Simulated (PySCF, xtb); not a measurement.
Al(F)(vinyl)2 (C₄H₆AlF), SMILES C=[CH][Al]([F])[CH]=C. One conformer was computed; it need not be the lowest.

Harmonic wavenumbers (cm⁻¹) from GFN2-xTB (xtb) at its own minimum, in rising order: 39, 88, 89, 108, 173, 202, 305, 366, 437, 488, 675, 784, 921, 924, 970, 976, 1030, 1035, 1228, 1240, 1403, 1414, 1622, 1624, 2903, 2904, 3032, 3034, 3076, 3082.

What does PBE-D3(BJ)/def2-SVP run with PySCF give at its own minimum? (An estimate is asked for; the answer gives what the named calculation found.)

74, 86, 116, 143, 196, 256, 323, 437, 476, 536, 697, 843, 956, 960, 960, 967, 1025, 1027, 1221, 1227, 1372, 1377, 1595, 1597, 3028, 3029, 3053, 3053, 3115, 3118. Paired by order, the mean absolute difference is 35 cm⁻¹ and the zero-point energies are 51.7 and 52.7 kcal/mol.
